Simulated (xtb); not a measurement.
This triplet is an excited state, 1.09 eV above the relaxed singlet at the level frozen-core CCSD(T)/aug-cc-pVTZ.

A geometry relaxed with GFN2-xTB run with xtb, charge -1, multiplicity 3:

```xyz
4

O     -0.9671     0.1871     0.2592
Al     0.7070     0.7280    -0.1584
H     -1.5565    -0.4218    -0.1854
H      1.8166    -0.4933     0.0847
```

Write the SMILES of this molecule.

`[OH][AlH-]`
